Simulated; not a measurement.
Input for the program:
Input:
```yaml
crystal:
  periodic: [false, false, false]
  atoms:
    - {symbol: B, position_ang: [-0.00000000, -0.00000000, 0.00000000]}
    - {symbol: I, position_ang: [2.06079460, -0.36066386, -0.61755843]}
    - {symbol: I, position_ang: [-0.76527340, -0.90866053, 1.82948732]}
    - {symbol: I, position_ang: [-1.29552119, 1.26932438, -1.21192889]}
basis:
  gaussian:
    orbitals: STO-3G
hamiltonian:
  xc: pbe
magnetization: {spin_polarized: true, initial_magnetization: 2}
accuracy: high
```

Estimate the number of basis functions that PBE/STO-3G returns for this input.

86

The input sets the triplet of BI3, an excited state: the ground state is a closed-shell singlet. Estimate the total energy that non-relativistic PBE/STO-3G returns for this triplet.

-20581.082441 Ha

Roughly what does it cost on one core?

very roughly 40 core-seconds.
